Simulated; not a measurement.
One change: `[CH3][W](=[NH])(=[NH])[F]` becomes `[NH]=[W](=[NH])([F])[Cl]`.

PBE0-D4/def2-TZVP geometries, multiplicity 1. Each molecule was computed in one conformer, which needn't be the lowest.

Elements past krypton have def2 core potentials.

```
                                                                                  property  `[CH3][W](=[NH])(=[NH])[F]`
                                                       HOMO–LUMO gap (PBE/def2-TZVPP) / eV                         4.22
ideal-gas entropy at 298 K and 1 bar (rigid rotor, harmonic PBE0-D4/def2-TZVP) / J/(mol·K)                          357
                                          size of the dipole moment (B3LYP/def2-TZVPP) / D                         1.96
                                        size of the dipole moment (ωB97M-V/def2-TZVPP) / D                         1.92
                                                     LUMO energy (ωB97M-V/def2-TZVPP) / eV                         0.58
                                                   HOMO–LUMO gap (ωB97M-V/def2-TZVPP) / eV                        10.75
```

What does the change do to each property? (An estimate is asked.)

The calculation gave: 
| property | `[NH]=[W](=[NH])([F])[Cl]` | shift |
| --- | --- | --- |
| HOMO–LUMO gap (PBE/def2-TZVPP) / eV | 4.15 | -0.07 |
| ideal-gas entropy at 298 K and 1 bar (rigid rotor, harmonic PBE0-D4/def2-TZVP) / J/(mol·K) | 350 | -7 |
| size of the dipole moment (B3LYP/def2-TZVPP) / D | 2.46 | 0.50 |
| size of the dipole moment (ωB97M-V/def2-TZVPP) / D | 2.49 | 0.57 |
| LUMO energy (ωB97M-V/def2-TZVPP) / eV | 0.13 | -0.45 |
| HOMO–LUMO gap (ωB97M-V/def2-TZVPP) / eV | 10.56 | -0.19 |

With PBE0 the HOMO falls by 0.31 eV and the LUMO falls by 0.45 eV, so the gap narrows by about 0.14 eV. PBE moves the HOMO by -0.31 eV and ωB97M-V by -0.26 eV. The zero-point energy changes by -90.1 kJ/mol with -9 modes. Dipoles are sizes alone; their direction can turn.

B3LYP here is the variant with VWN-RPA as its local correlation; programs differ in this.

Positive LUMOs are unbound, so they and the gaps depend on the basis.

Wall times of runs on species here (7 to 10 atoms): PBE0-D4/def2-TZVPP single point (2 runs), 2.9 to 3.5 s each; B97M-V/def2-TZVPP single point (2 runs), 11 to 12 s each; wB97M-V/def2-TZVPP single point (2 runs), 13 to 14 s each; PBE0-D4/def2-TZVP relaxation (2 runs), 22 to 29 s each; PBE0-D4/def2-TZVP vibrational analysis (2 runs), 97 s to 2.7 min each. They ran on 4 threads of Arm Neoverse V1. The hosts were shared, so the times are rough. The program was a development build.
